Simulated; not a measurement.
Values are calculated unless marked as measured or tabulated.
Ionisation of neutral rutherfordium, [Rn] 5f14 6d2 7s2, to [Rn] 5f14 6d1 7s2 as the strength of local exchange is varied. Level of theory: scalar-relativistic Kohn-Sham, Slater X-alpha exchange (alpha = 2/3 is LDA exchange), no correlation, spin-polarised, spherical densities, finite nucleus; open shells are filled with parallel spins first (spin-orbit coupling, left out, can overturn this in heavy ions); Fermi nuclear charge, rms radius 5.95 fm (estimated from 0.836 A^(1/3) + 0.57 fm) (a radial shooting solver on a logarithmic mesh with Libxc functionals).

[
 {"alpha": "0.572", "E(Rf) (hartree)": "-38350.6258", "exchange (hartree)": "-482.1258", "IE (eV)": "4.347", "-e of the level emptied (eV)": "1.223 (6d)", "<r> of it (bohr)": "3.064"},
 {"alpha": "0.667", "E(Rf) (hartree)": "-38431.6404", "exchange (hartree)": "-563.4690", "IE (eV)": "5.182", "-e of the level emptied (eV)": "1.856 (6d)", "<r> of it (bohr)": "2.867"},
 {"alpha": "0.858", "E(Rf) (hartree)": "-38595.0755", "exchange (hartree)": "-728.0959", "IE (eV)": "7.071", "-e of the level emptied (eV)": "3.416 (6d)", "<r> of it (bohr)": "2.586"},
 {"alpha": "0.882", "E(Rf) (hartree)": "-38615.6640", "exchange (hartree)": "-748.8843", "IE (eV)": "7.327", "-e of the level emptied (eV)": "3.635 (6d)", "<r> of it (bohr)": "2.557"},
 {"alpha": "0.928", "E(Rf) (hartree)": "-38655.1577", "exchange (hartree)": "-788.7923", "IE (eV)": "7.829", "-e of the level emptied (eV)": "4.071 (6d)", "<r> of it (bohr)": "2.506"},
 {"alpha": "1.005", "E(Rf) (hartree)": "-38721.3622", "exchange (hartree)": "-855.7821", "IE (eV)": "8.702", "-e of the level emptied (eV)": "4.838 (6d)", "<r> of it (bohr)": "2.428"}
]

NIST Atomic Spectra Database: 6.02 +/- 0.04 eV (theoretical). The Delta-SCF value meets it near alpha = 0.75. Open shells are spherical and high-spin; term and fine-structure splittings are not resolved. Spin-orbit splitting is averaged out at the scalar-relativistic level.

Timing: 12 timed runs behind this took 0.44 to 0.49 s of wall time each (median 0.46 s), on one thread (processor not recorded).
